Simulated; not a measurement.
Ionisation of the mendelevium ion Md+, [Rn] 5f13 7s1, to [Rn] 5f13 as the strength of local exchange is varied. Calculated with a radial shooting solver on a logarithmic mesh with Libxc functionals: scalar-relativistic Kohn-Sham, Slater X-alpha exchange (alpha = 2/3 is LDA exchange), no correlation, spin-polarised, spherical densities, point nucleus; open shells are filled with parallel spins first (spin-orbit coupling, left out, can overturn this in heavy ions).

alpha  E(Md+) (hartree)  exchange (hartree)  IE (eV)  -e of the level emptied (eV)  <r> of it (bohr)
0.667       -35625.9177           -533.6582   12.472                    9.614 (7s)             3.463
0.754       -35696.3000           -604.5396   13.039                   10.211 (7s)             3.396
0.822       -35751.4148           -660.1438   13.492                   10.691 (7s)             3.345
0.927       -35836.6965           -746.3519   14.208                   11.454 (7s)             3.269
0.944       -35850.5243           -760.3491   14.326                   11.580 (7s)             3.257
0.962       -35865.1717           -775.1818   14.451                   11.714 (7s)             3.245

NIST Atomic Spectra Database: 12.4 +/- 0.4 eV (semi-empirical). The central value is not met in this range of alpha. Open shells are spherical and high-spin; term and fine-structure splittings are not resolved. Spin-orbit splitting is averaged out at the scalar-relativistic level.

Run times: 12 timed runs behind this took 0.46 to 0.5 s of wall time each (median 0.47 s), on one thread (processor not recorded).
